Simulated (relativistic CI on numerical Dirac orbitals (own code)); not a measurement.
Mt18+: computed level list

Computed by Dirac-Coulomb-Breit CI, KLI orbitals optimised for each configuration, model QED (radiative potential, 1s self-energy scaled to tabulated hydrogen-like ionisation energies), unscaled Slater integrals (own radial code, finite nucleus).

Configuration list (outside the closed core [Xe] 4f14 5d10): 5f5 6s2 6p6, 5f6 6s 6p6, 5f6 6s2 6p5, 5f4 6s2 6p6 7s, 5f5 6s 6p6 7s, 5f4 6s2 6p6 8s, 5f7 6p6, 5f8 6p5, 5f3 6s2 6p6 7s2, 5f2 6s2 6p6 7s2 8s. Double excitations out of closed p, d and f shells are left out; levels of such configurations are missing from the list, as are those of other unlisted configurations, and high levels can miss mixing partners.

| No. | Configuration | Term | J | E (eV) | % | Next component (%) | Landé g |
| --- | --- | --- | --- | --- | --- | --- | --- |
| 1 | 5f6 6s2 6p5 | 4D° | 3/2 | 0.0000 | 15 | 14 6D° | 1.506 |
| 2 | 5f6 6s2 6p5 | 6D° | 5/2 | 3.4368 | 21 | 19 6F° | 1.527 |
| 3 | 5f6 6s2 6p5 | 6D° | 1/2 | 4.1906 | 26 | 18 8F° | 1.832 |
| 4 | 5f6 6s2 6p5 | 4F° | 3/2 | 4.7312 | 22 | 18 6P° | 1.418 |
| 5 | 5f6 6s2 6p5 | 8F° | 7/2 | 5.3887 | 27 | 17 6F° | 1.466 |
| 6 | 5f6 6s2 6p5 | 8F° | 9/2 | 6.3809 | 26 | 16 6F° | 1.391 |
| 7 | 5f6 6s2 6p5 | 6G° | 13/2 | 6.8287 | 20 | 18 4H° | 1.225 |
| 8 | 5f6 6s2 6p5 | 8F° | 11/2 | 6.9359 | 19 | 14 6G° | 1.292 |
| 9 | 5f6 6s2 6p5 | 6F° | 1/2 | 6.9534 | 27 | 25 4D° | 0.859 |
| 10 | 5f6 6s2 6p5 | 4F° | 5/2 | 7.0636 | 20 | 15 6G° | 1.338 |
| 11 | 5f6 6s2 6p5 | 6D° | 3/2 | 7.3026 | 17 | 14 8F° | 1.577 |
| 12 | 5f6 6s2 6p5 | 4I° | 15/2 | 7.6346 | 22 | 19 6H° | 1.160 |
| 13 | 5f6 6s2 6p5 | 4K° | 11/2 | 7.7749 | 12 | 12 4G° | 1.108 |
| 14 | 5f6 6s2 6p5 | 4I° | 9/2 | 8.4502 | 25 | 16 2H° | 0.916 |
| 15 | 5f6 6s2 6p5 | 6G° | 7/2 | 8.5104 | 19 | 16 6F° | 1.270 |
| 16 | 5f6 6s2 6p5 | 4F° | 3/2 | 8.7565 | 23 | 14 4D° | 0.907 |
| 17 | 5f6 6s2 6p5 | 8D° | 5/2 | 8.8851 | 13 | 12 6F° | 1.272 |
| 18 | 5f6 6s2 6p5 | 8D° | 3/2 | 9.5208 | 18 | 12 8F° | 1.514 |
| 19 | 5f6 6s2 6p5 | 8G° | 13/2 | 9.5546 | 20 | 13 6H° | 1.197 |
| 20 | 5f6 6s2 6p5 | 4G° | 7/2 | 9.6220 | 15 | 13 6G° | 1.148 |
| 21 | 5f6 6s2 6p5 | 4G° | 9/2 | 9.6791 | 17 | 13 6F° | 1.175 |
| 22 | 5f6 6s2 6p5 | 6G° | 9/2 | 9.8383 | 21 | 15 6F° | 1.251 |
| 23 | 5f6 6s2 6p5 | 4G° | 5/2 | 9.8771 | 19 | 13 4F° | 1.044 |
| 24 | 5f6 6s2 6p5 | 4F° | 7/2 | 10.2382 | 13 | 12 4D° | 1.260 |
| 25 | 5f6 6s2 6p5 | 6G° | 11/2 | 10.2814 | 23 | 19 8G° | 1.246 |
| 26 | 5f6 6s2 6p5 | 4D° | 1/2 | 10.4210 | 39 | 18 2P° | 0.890 |
| 27 | 5f6 6s2 6p5 | 6G° | 13/2 | 10.6032 | 21 | 19 8F° | 1.192 |
| 28 | 5f6 6s2 6p5 | 4H° | 7/2 | 10.6462 | 16 | 12 4G° | 1.088 |
| 29 | 5f6 6s2 6p5 | 8F° | 9/2 | 10.7085 | 18 | 12 4H° | 1.212 |
| 30 | 5f6 6s2 6p5 | 8F° | 11/2 | 11.0640 | 17 | 11 4I° | 1.148 |
| 31 | 5f6 6s2 6p5 | 8G° | 15/2 | 11.2743 | 24 | 21 6H° | 1.165 |
| 32 | 5f6 6s2 6p5 | 8F° | 5/2 | 11.4617 | 16 | 11 4D° | 1.274 |
| 33 | 5f6 6s2 6p5 | 4F° | 3/2 | 11.5097 | 22 | 22 6F° | 0.894 |
| 34 | 5f6 6s2 6p5 | 4K° | 11/2 | 11.5359 | 14 | 13 6F° | 1.113 |
| 35 | 5f6 6s2 6p5 | 4F° | 5/2 | 11.5754 | 15 | 14 6F° | 1.225 |
| 36 | 5f6 6s2 6p5 | 6D° | 1/2 | 12.3165 | 33 | 29 4P° | 1.949 |
| 37 | 5f6 6s2 6p5 | 8D° | 3/2 | 12.4442 | 20 | 15 4F° | 1.355 |
| 38 | 5f6 6s2 6p5 | 4K° | 15/2 | 12.4976 | 17 | 17 6L° | 1.095 |
| 39 | 5f6 6s2 6p5 | 4G° | 7/2 | 12.5251 | 14 | 13 4H° | 1.090 |
| 40 | 5f6 6s2 6p5 | 4L° | 17/2 | 12.5259 | 20 | 17 4K° | 1.110 |
| 41 | 5f6 6s2 6p5 | 6G° | 3/2 | 12.5576 | 22 | 14 6P° | 1.132 |
| 42 | 5f6 6s2 6p5 | 6K° | 9/2 | 12.6601 | 25 | 16 4F° | 0.999 |
| 43 | 5f6 6s2 6p5 | 6F° | 5/2 | 12.7248 | 20 | 19 6G° | 0.984 |
| 44 | 5f6 6s2 6p5 | 4K° | 13/2 | 12.7451 | 19 | 15 6L° | 1.081 |
| 45 | 5f6 6s2 6p5 | 6F° | 7/2 | 12.7802 | 21 | 18 6D° | 1.251 |
| 46 | 5f6 6s2 6p5 | 6F° | 9/2 | 13.2054 | 18 | 12 6G° | 1.158 |
| 47 | 5f6 6s2 6p5 | 6K° | 11/2 | 13.2616 | 25 | 18 4I° | 1.007 |
| 48 | 5f6 6s2 6p5 | 6G° | 7/2 | 13.3752 | 21 | 12 4H° | 1.089 |
| 49 | 5f6 6s2 6p5 | 6G° | 11/2 | 13.4058 | 13 | 11 6H° | 1.132 |
| 50 | 5f6 6s2 6p5 | 4G° | 5/2 | 13.5154 | 22 | 14 6D° | 1.079 |
| 51 | 5f6 6s2 6p5 | 4H° | 9/2 | 13.5288 | 13 | 12 6I° | 1.098 |
| 52 | 5f6 6s2 6p5 | 6H° | 13/2 | 13.6155 | 17 | 16 4I° | 1.118 |
| 53 | 5f6 6s2 6p5 | 4M° | 21/2 | 13.6302 | 26 | 20 6L° | 1.111 |
| 54 | 5f6 6s2 6p5 | 4K° | 17/2 | 13.6868 | 22 | 19 2L° | 1.090 |
| 55 | 5f6 6s2 6p5 | 6L° | 19/2 | 13.7528 | 21 | 19 6M° | 1.119 |
| 56 | 5f6 6s2 6p5 | 6F° | 5/2 | 13.7532 | 18 | 14 4D° | 1.247 |
| 57 | 5f6 6s2 6p5 | 4H° | 11/2 | 13.7806 | 17 | 15 6I° | 1.082 |
| 58 | 5f6 6s2 6p5 | 6P° | 7/2 | 13.7877 | 14 | 12 4G° | 1.205 |
| 59 | 5f6 6s2 6p5 | 4G° | 9/2 | 13.8533 | 16 | 11 4H° | 1.094 |
| 60 | 5f6 6s2 6p5 | 4N° | 23/2 | 13.8581 | 35 | 21 6M° | 1.099 |
| 61 | 5f6 6s2 6p5 | 6G° | 9/2 | 13.8687 | 17 | 15 4I° | 1.057 |
| 62 | 5f6 6s2 6p5 | 2K° | 13/2 | 13.8815 | 15 | 13 4I° | 1.116 |
| 63 | 5f6 6s2 6p5 | 6H° | 7/2 | 14.0400 | 16 | 15 6G° | 1.087 |
| 64 | 5f6 6s2 6p5 | 4D° | 3/2 | 14.0443 | 17 | 15 6G° | 1.073 |
| 65 | 5f6 6s2 6p5 | 6K° | 15/2 | 14.1042 | 20 | 13 4K° | 1.080 |
| 66 | 5f6 6s2 6p5 | 4L° | 19/2 | 14.2095 | 23 | 18 2M° | 1.076 |
| 67 | 5f6 6s2 6p5 | 4D° | 1/2 | 14.2554 | 41 | 36 6F° | 0.194 |
| 68 | 5f6 6s2 6p5 | 6H° | 13/2 | 14.2667 | 13 | 12 6I° | 1.092 |
| 69 | 5f6 6s2 6p5 | 4H° | 7/2 | 14.2783 | 23 | 14 4G° | 1.008 |
| 70 | 5f6 6s2 6p5 | 6G° | 5/2 | 14.4058 | 29 | 19 4F° | 0.953 |

Energies count from the lowest computed level; ° marks odd parity.

The mean weight of the leading LS term, summed over parents, in these 70 levels is 20 %, and that of the leading jj configuration (from the same eigenvectors) 71 %, so jj coupling describes them better and the LS labels are nominal.

At this charge energies of transitions that change n are usually good to better than 1 %, and those within a shell (Δn = 0) to a few per cent. Terms inside the open d or f shell come out 10 to 20 % too wide with unscaled integrals. The computed lowest level isn't the tabulated ground level, which NIST ASD gives as 5f5 6H°5/2.

LS names give the leading component of a level, which can be under half, so a name can repeat, a term be missing and a line seem to break the LS rules.

Time and hardware: the calculation behind this took 6 s of wall time on one thread of Intel Xeon Platinum 8488C (Sapphire Rapids). The host was shared with other jobs.
